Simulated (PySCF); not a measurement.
From one molecule to another.

First species: C5H7F3Si.
InChI=1S/C5H7F3Si/c1-3(2-9)4(6)5(7)8/h1-2H2,9H3

Second species: C₆H₄F₄.
Structure used (GFN2-xTB), in Å, numbered top down from 1:
```xyz
14
C6H4F4 angstrom
F      3.6372   -0.5928    0.5207
C      2.3608   -0.4255    0.8334
F      2.1869   -0.4961    2.1381
C      1.3966   -0.2186   -0.0603
F      1.7371   -0.1743   -1.3645
C     -0.0508   -0.0197    0.1875
F     -0.3444   -0.0853    1.5243
C     -0.8196    0.9259   -0.6804
C     -2.1708    0.3504   -0.3867
C     -1.0431   -0.5439   -0.8016
H     -0.4841    1.7045   -1.3303
H     -2.9495    0.5279   -1.1159
H     -2.5191    0.3195    0.6368
H     -0.9379   -1.2727   -1.5755
```

Levels: PBE0/def2-SVPD for dipole moment, HOMO energy, LUMO energy, HOMO–LUMO gap, static isotropic polarisability and electronic spatial extent ⟨r²⟩ about the centre of nuclear charge; TDDFT PBE0/def2-SVPD for lowest singlet excitation; TDA PBE0/def2-SVPD for lowest triplet excitation (Tamm–Dancoff); GFN2-xTB for rotational constant A and rotational constant C. Geometries: GFN2-xTB. All species are isolated and taken at one optimised geometry, non-relativistic unless stated. Electronic properties by PySCF.

Dipoles, sizes and rotational constants follow the conformer. The torsions of the flexible species, by atom-mapped SMILES:
- `[CH2:1]=[C:2]([CH2:3][SiH3:4])[C:5]([F:6])=[C:7]([F:8])[F:9]`: C1–C2–C3–Si4 98°, C1–C2–C5–F6 -3°
- `[F:1][C:2]([F:3])=[C:4]([F:5])[C@@:6]1([F:7])[C@@H:8]2[CH2:9][C@H:10]12`: C2–C4–C6–F7 -1°

Values for the first species:

| Property | Result |
| --- | --- |
| Dipole moment | 1.94 D |
| HOMO energy | -6.92 eV |
| LUMO energy | -1.13 eV |
| HOMO–LUMO gap | 5.79 eV |
| Lowest singlet excitation | 5.63 eV |
| Lowest triplet excitation (Tamm–Dancoff) | 3.15 eV |
| Static isotropic polarisability | 92.3 au |
| Electronic spatial extent ⟨r²⟩ about the centre of nuclear charge | 1526 bohr² |
| Rotational constant A | 1.718 GHz |
| Rotational constant C | 0.734 GHz |

Task: Estimate the same properties for the second species, and the change in each.

Result: 
| property | first | second | second less first |
| --- | --- | --- | --- |
| dipole moment | 1.94 D | 2.56 D | +0.62 D |
| HOMO energy | -6.92 eV | -7.43 eV | -0.51 eV |
| LUMO energy | -1.13 eV | 0.00 eV | +1.13 eV |
| HOMO–LUMO gap | 5.79 eV | 7.43 eV | +1.64 eV |
| lowest singlet excitation | 5.63 eV | 6.38 eV | +0.75 eV |
| lowest triplet excitation (Tamm–Dancoff) | 3.15 eV | 4.33 eV | +1.18 eV |
| static isotropic polarisability | 92.3 au | 70.0 au | -22.3 au |
| electronic spatial extent ⟨r²⟩ about the centre of nuclear charge | 1526 bohr² | 1417 bohr² | -109 bohr² |
| rotational constant A | 1.718 GHz | 2.755 GHz | +1.037 GHz |
| rotational constant C | 0.734 GHz | 0.737 GHz | +0.003 GHz |

On the first: The vertical singlet–triplet gap S1 − T1 is 2.48 eV (TDDFT singlet less Tamm–Dancoff triplet; S1: HOMO→LUMO, weight 0.96; T1: HOMO→LUMO, weight 0.95). No computed singlet falls in the visible range (750 to 380 nm, 1.65 to 3.26 eV); S1 lies 2.37 eV above its blue end.

On the second: The principal polarisabilities are 53.9, 62.0 and 94.1 au; their mean is the isotropic value. No computed singlet falls in the visible range (750 to 380 nm, 1.65 to 3.26 eV); S1 lies 3.12 eV above its blue end.

Run times: of two timed runs behind this (TDDFT PBE0/def2-SVPD; inputs of 14 to 16 atoms), the shorter took 44 s of wall time and the longer 61 s, on one thread of Arm Neoverse V1 or Arm Neoverse V2. The hosts were shared, so the times are rough.
